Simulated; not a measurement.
Consider the redistribution: `C[SiH](F)[O][AlH2]` + `B[SiH2]C=N` → `B[SiH2][SiH](C)F` + `N=C[O][AlH2]`.

Isolated molecules relaxed with PBE0-D4/def2-TZVP; ΔE leaves out vibrations. CCSD(T)/CBS adds triple-zeta CCSD(T) − MP2 to the extrapolated MP2 energy (def2 sets, frozen cores). Functionals use def2-TZVPP. Each species was taken in one conformer, which may not be the lowest.

`C[SiH](F)[O][AlH2]`:

Cartesian coordinates in Å:
```
C 0.098 -1.899 -0.123
Si 0.425 -0.219 -0.820
F -0.488 -0.033 -2.123
O 0.062 0.938 0.244
Al -0.508 2.283 1.088
H 0.714 -2.074 0.762
H 0.328 -2.675 -0.858
H -0.951 -2.004 0.164
H 1.827 -0.047 -1.270
H -1.606 3.192 0.412
H 0.101 2.538 2.522
```

`B[SiH2]C=N`:

Z-matrix (Å, degrees):
```
Si
C 1 1.897
B 1 2.006 2 112.2
H 1 1.490 2 106.5 3 -127.3
H 1 1.496 2 108.4 3 115.8
N 2 1.268 1 126.1 3 122.7
H 2 1.098 1 118.0 3 -56.3
H 3 1.196 1 119.7 2 40.2
H 3 1.195 1 122.6 2 -141.7
H 6 1.023 2 111.3 1 0.8
```

`B[SiH2][SiH](C)F`:

Cartesian coordinates in Å:
```
B 1.683 0.964 -1.955
Si 0.888 -0.554 -0.945
Si -0.459 0.472 0.700
C -1.541 -0.746 1.597
F -1.402 1.565 -0.016
H 2.660 1.518 -1.548
H 1.151 1.405 -2.930
H 0.023 -1.467 -1.744
H 1.878 -1.373 -0.186
H 0.397 1.214 1.667
H -2.166 -0.234 2.334
H -0.923 -1.480 2.123
H -2.190 -1.283 0.902
```

`N=C[O][AlH2]`:

Cartesian coordinates in Å:
```
N -0.968 1.381 -0.951
C 0.206 1.183 -0.541
O 0.639 0.283 0.351
Al 0.323 -1.349 0.744
H -1.633 0.736 -0.523
H 1.014 1.815 -0.915
H 1.085 -1.882 2.011
H -0.665 -2.167 -0.176
```

```tsv
species	r2SCAN-D4 energy (Eh)
`C[SiH](F)[O][AlH2]`	-748.84242
`B[SiH2]C=N`	-410.68590
`B[SiH2][SiH](C)F`	-746.58062
`N=C[O][AlH2]`	-412.89747
```

(1) Work out ΔE.

Largest T1 diagnostic among the species: 0.015.

## Answers

(1) ΔE = (-746.58062) + (-412.89747) − (-748.84242) − (-410.68590) = 0.05023 Eh = +131.9 kJ/mol. CCSD(T)/CBS gives +151.3 kJ/mol.

From PBE to PBE0 (25 % exact exchange), in def2-TZVPP and without D4, ΔE moves by +10.6 kJ/mol. In def2-TZVPP, CCSD(T) changes the Hartree–Fock value by −16.9 kJ/mol (the triples alone add −4.4 kJ/mol) and MP2 changes it by −10.8 kJ/mol.

Wall-clock times of runs on species here (8 to 13 atoms): PBE0-D4/def2-TZVPP single point (4 runs), 2.4 to 3.1 s each; r2SCAN-D4/def2-TZVPP single point (4 runs), 3.8 to 5.5 s each; CCSD(T)/def2-TZVPP single point (4 runs), 52 s to 2.8 min each; PBE0-D4/def2-TZVP relaxation (4 runs), 77 s to 1.9 min each; PBE0-D4/def2-TZVP vibrational analysis (3 runs), 99 s to 2.6 min each. They ran on 2 to 4 threads of various AMD EPYC and Arm Neoverse processors. The hosts were shared with other jobs. The program was a development build.
